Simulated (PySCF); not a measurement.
How do the members of this family differ from one of them?

PySCF, PBE0/def2-SVPD, density fitting, gas phase; each molecule at its own PBE0-D3(BJ)/def2-SVP geometry, one conformer. Singlet excitations by full TDDFT with frozen cores, triplets by Tamm–Dancoff TDDFT and ionisation energies by ΔSCF, from the lowest of the holes tried. 

Torsions of the conformers computed, which needn't be the lowest (atom-mapped SMILES):
- `[CH3:1][CH2:2][CH2:3][SiH2:4][S:5][CH3:6]`: C1–C2–C3–Si4 180°, C2–C3–Si4–S5 180°, C3–Si4–S5–C6 179°
- `[CH3:1][O:2][C:3](=[O:4])[SiH2:5][S:6][CH3:7]`: C1–O2–C3–O4 0°, O2–C3–Si5–S6 122°, C3–Si5–S6–C7 62°
- `[CH3:1][S:2][SiH2:3][N:4]([SiH3:5])[SiH3:6]`: C1–S2–Si3–N4 57°, S2–Si3–N4–Si5 -121°
- `[CH3:1][S:2][SiH2:3][C:4](=[O:5])[N:6]([CH3:7])[CH3:8]`: C1–S2–Si3–C4 -177°, S2–Si3–C4–O5 117°, Si3–C4–N6–C7 -1°
- `[CH3:1][S:2][SiH2:3][O:4][C:5]([CH3:6])=[O:7]`: C1–S2–Si3–O4 177°, S2–Si3–O4–C5 -179°, Si3–O4–C5–C6 180°
- `[CH3:1][S:2][SiH2:3][c:4]1[cH:5][cH:6][cH:7][cH:8][cH:9]1`: C1–S2–Si3–C4 178°, S2–Si3–C4–C5 1°

Reference: `CCC[SiH2]SC`, with HOMO energy -6.75 eV, LUMO energy 0.10 eV, lowest singlet excitation 5.43 eV, lowest triplet excitation 5.07 eV, mean polarisability 101.3 au, dipole moment 1.01 D and vertical ionisation energy 8.79 eV.

Changes against it:

| molecule | Δ HOMO energy (eV) | Δ LUMO energy (eV) | Δ lowest singlet excitation (eV) | Δ lowest triplet excitation (eV) | Δ mean polarisability (au) | Δ dipole moment (D) | Δ vertical ionisation energy (eV) |
| --- | --- | --- | --- | --- | --- | --- | --- |
| CS[SiH2]C(=O)N(C)C | -0.23 | -0.65 | -0.73 | -0.99 | +11.3 | +2.59 | -0.12 |
| CS[SiH2]OC(C)=O | -0.29 | -0.36 | -0.09 | -0.05 | -10.2 | -0.11 | +0.35 |
| CS[SiH2]c1ccccc1 | -0.10 | -0.87 | -0.23 | -1.08 | +29.4 | -0.23 | -0.17 |

Rows whose labels were lost:

| row | Δ HOMO energy (eV) | Δ LUMO energy (eV) | Δ lowest singlet excitation (eV) | Δ lowest triplet excitation (eV) | Δ mean polarisability (au) | Δ dipole moment (D) | Δ vertical ionisation energy (eV) |
| --- | --- | --- | --- | --- | --- | --- | --- |
| P | -0.33 | -0.41 | +0.22 | +0.21 | +18.8 | +0.35 | +0.09 |
| Q | -0.19 | -1.00 | -0.77 | -0.95 | -7.7 | +0.28 | +0.05 |

Which row belongs to which of `COC(=O)[SiH2]SC` and `CS[SiH2]N([SiH3])[SiH3]`?

P = `CS[SiH2]N([SiH3])[SiH3]` and Q = `COC(=O)[SiH2]SC`. P and Q are told apart most clearly by the mean polarisability (+18.8 against -7.7 au).

Time and hardware: 6 timed runs behind this (TDDFT PBE0/def2-SVPD; inputs of 15 to 19 atoms) took 1.7 to 9.7 min of wall time each (median 2.9 min), on one thread of various Arm Neoverse and Intel Xeon processors (where recorded). Some hosts were shared with other jobs, which can slow a run.
